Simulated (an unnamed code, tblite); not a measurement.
Cost and result up the ladder for SiEt2(OEt)2 (C8H20O2Si) (31 atoms). Total charge 0; singlet. Geometry: PBE-D4/def2-SVP.

Cartesian coordinates in Å:
```
Si 0.188 -0.092 0.257
C 0.534 -1.481 1.483
C -0.670 -1.932 2.324
H 1.381 -1.172 2.136
H 0.920 -2.331 0.877
H -0.421 -2.801 2.967
H -1.036 -1.125 2.991
H -1.519 -2.221 1.672
C 0.136 1.645 1.006
C -0.956 1.863 2.064
H 0.005 2.355 0.158
H 1.140 1.878 1.427
H -1.000 2.918 2.406
H -1.959 1.598 1.673
H -0.786 1.237 2.964
O -1.289 -0.478 -0.443
C -1.885 0.260 -1.503
C -3.117 -0.480 -1.997
H -2.170 1.282 -1.153
H -1.155 0.396 -2.335
H -3.609 0.076 -2.821
H -2.841 -1.487 -2.369
H -3.850 -0.609 -1.175
O 1.309 -0.105 -1.006
C 2.693 0.179 -0.892
C 3.357 0.010 -2.249
H 2.855 1.220 -0.517
H 3.175 -0.502 -0.149
H 4.443 0.226 -2.189
H 3.223 -1.026 -2.619
H 2.903 0.698 -2.990
```

The unnamed code on 2 threads of AMD EPYC 7R13 on a shared host and a share (18 GiB) of an NVIDIA H100 80GB HBM3; xTB runs through tblite. Times are rough, summed over both states, and most runs start from the orbitals of an earlier one. PBE0-D4/def2-TZVP serves as the yardstick here, not as an exact answer. The other state is a triplet.

The xTB rows come from tblite. Single mean-field runs in def2-TZVP are fitted with def2-universal-jkfit.

xTB has no spin-polarisation term.

```
                            level  functions  wall time
                         GFN2-xTB         69          -
                         GFN1-xTB         89          -
                 PBE-D4/def2-TZVP        467       14 s
                PBE0-D4/def2-TZVP        467       17 s
r2SCAN-D4/def2-TZVP (with forces)        467       19 s
```

Q: Estimate what each level gives for the vertical triplet (eV).

A: 
| level | vertical triplet (eV) | difference from PBE0-D4/def2-TZVP (eV) |
| --- | --- | --- |
| GFN2-xTB | 6.93 | -0.02 |
| GFN1-xTB | 7.12 | 0.18 |
| PBE-D4/def2-TZVP | 6.15 | -0.80 |
| PBE0-D4/def2-TZVP | 6.95 | 0.00 |
| r2SCAN-D4/def2-TZVP (with forces) | 6.61 | -0.34 |
